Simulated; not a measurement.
Method: PBE-D3(BJ)/def2-SVPD // PBE-D3(BJ)/def2-SVP run with an electronic-structure code. Gas-phase values, no solvent. One relaxed conformer stands for a flexible species; it need not be the lowest.

Reference species: dilithium silole Li2[C4H4Si] (neutral, multiplicity 1).

LUMO: -1.17 eV
HOMO: -4.33 eV
vertical electron affinity (Delta-SCF): 0.17 eV
HOMO–LUMO gap: 3.16 eV

After one change: the LUMO falls by 0.12 eV; the HOMO falls to -5.09 eV; the vertical electron affinity (Delta-SCF) falls by 0.37 eV (the new species' anion is unbound at this level, so this shift depends on the basis); the HOMO–LUMO gap rises by 0.63 eV.

Q: Name the change that produced these shifts. The new species is one of these.
A. Mg2Cp2
B. dilithium stannole Li2[C4H4Sn]
C. Fe(P5)2
D. Zn2Cp2

A: A, Mg2Cp2
